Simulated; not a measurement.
Species: the rutherfordium ion Rf4+. Configuration: [Rn] 5f14 (the NIST ground configuration). Method: scalar-relativistic Kohn-Sham, SCAN, spin-polarised, spherical densities, finite nucleus; meta-GGA in the generalised Kohn-Sham scheme; Fermi nuclear charge, rms radius 5.95 fm (estimated from 0.836 A^(1/3) + 0.57 fm); computed with a radial shooting solver on a logarithmic mesh with Libxc functionals.

Local quantities along the radius. ELF = 1/(1 + alpha^2) is the electron localisation function; alpha = (tau - tau_W)/tau_unif compares the Pauli kinetic energy density with that of the uniform gas (summed over spins). tau is taken from the large components.

```
   r/bohr * ELF (the largest magnitude, 1, reaches the edge; | marks zero)
0.0008829 |                                                      *
 0.001197 |                                                      *
 0.001622 |                                                      *
  0.00218 |                                                      *
 0.002955 |                                                      *
 0.004005 |                                                      *
 0.005384 |                                                     *
 0.007297 |                                                 *
 0.009889 |                                    *
   0.0133 |                    *
  0.01802 |                   *
  0.02423 |                                *
  0.03283 |                                        *
   0.0445 |                                 *
  0.05983 |                   *
  0.08108 |                            *
   0.1099 |                                     *
   0.1477 |                     *
   0.2002 |                         *
   0.2714 |                                      *
   0.3648 |                     *
   0.4944 |                       *
   0.6701 |                                  *
   0.9009 |                         *
    1.221 |                           *
    1.655 |                          *
    2.225 |           *
    3.015 |*
    4.086 *
```

On this mesh the ELF has minima near r = 0.015, 0.060, 0.17, 0.42, 1.0 bohr, which separate the shells, and maxima near 0.033 (0.75), 0.11 (0.70), 0.27 (0.71), 0.67 (0.64), 1.4 (0.53).

Self-consistent cycle (total energy in hartree, residual of the potential): 1: -38408.89339, 3e+01; 2: -38453.85481, 2e+01; 3: -38463.44944, 2e+00; 4: -38463.19794, 2e+00; 5: -38463.72304, 2e-01; 6: -38463.78481, 3e-02; 7: -38463.79116, 7e-03; 8: -38463.79240, 6e-04; 9: -38463.79231, 1e-04; 10: -38463.79231, 1e-05; 11: -38463.79231, 4e-06.

Cost: the run behind this took 0.26 s (wall time) on one thread of Intel Xeon 6975P-C. The host was shared with other jobs.
